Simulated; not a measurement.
Values are calculated unless marked as measured or tabulated.
How relativity changes the ionisation of the curium ion Cm60+ ([Kr]) to Cm61+ ([Ar] 3d10 4s2 4p5). Spin-unpolarised spherical Kohn-Sham, BLYP, point nucleus unless stated (finite: rms radius 5.8153 fm), a radial shooting solver on a logarithmic mesh with Libxc functionals. A level marked "c x" has the speed of light scaled by that factor and shares open shells by 2j + 1; other Dirac levels either fill j = l - 1/2 first or share by 2j + 1.

level,E(Cm60+) (hartree),E(Cm61+) (hartree),IE (eV),HOMO,<r> HOMO (bohr)
non-rel.,-25472.0994,-25325.3971,3992.0,4p,0.3024
scalar-rel.,-28285.6686,-28131.8980,4184.3,4p,0.2868
"scalar-rel., finite nucleus",-28259.2098,-28105.4327,4184.5,4p,0.2868
"Dirac, 2j+1 shares",-28426.1882,-28271.2184,4216.9,4p3/2,0.2932
"Dirac, low j first",-28426.1882,-28276.0425,4085.7,4p3/2,0.2932
"Dirac, 2j+1 shares, finite nucleus",-28399.1119,-28244.1422,4216.9,4p3/2,0.2932
"Dirac, c x 1.25",-27149.4149,-26997.8095,4125.4,4p3/2,0.2965
"Dirac, c x 2",-26061.3863,-25912.8939,4040.7,4p3/2,0.3001

NIST Atomic Spectra Database: 4078 eV (theoretical). The relativistic part of the total energy of Cm60+ is -2927 hartree (Dirac, 2j+1 shares, finite nucleus), 11 % of the non-relativistic value. Spin polarisation and multiplet splitting of open shells are left out at every level.

Beside tabulated values, note that relativity, absent from the non-relativistic runs, is large for the heavy elements, and spin-unpolarised runs miss the spin-polarisation part of the exchange energy of open shells, and scalar-relativistic runs lack spin-orbit coupling.

Time and hardware: 16 timed runs behind this took 0.08 to 0.13 s of wall time each (median 0.1 s), on one thread (processor not recorded).
